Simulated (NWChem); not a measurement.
```
                SMILES    formula       geometry optimised at
-  -------------------  ---------  --------------------------
A        C(/F)(=C/F)OC    C3H4F2O  B3LYP/6-31G* (spherical d)
B  F[C@H]1N=C[Si@@H]1F  C2H3F2NSi  B3LYP/6-31G* (spherical d)
C        N#CC[SiH](F)F  C2H3F2NSi  B3LYP/6-31G* (spherical d)
D              CC[Se]O    C2H6OSe  B3LYP/6-31G* (spherical d)
```

Question: Rank by dipole moment, lowest first, as NWChem gives it at B3LYP/def2-TZVP. Flexible species stand in one conformer each, which need not be the lowest.

Answer: B (1.88 D), D (2.15 D), A (2.73 D), C (3.00 D)
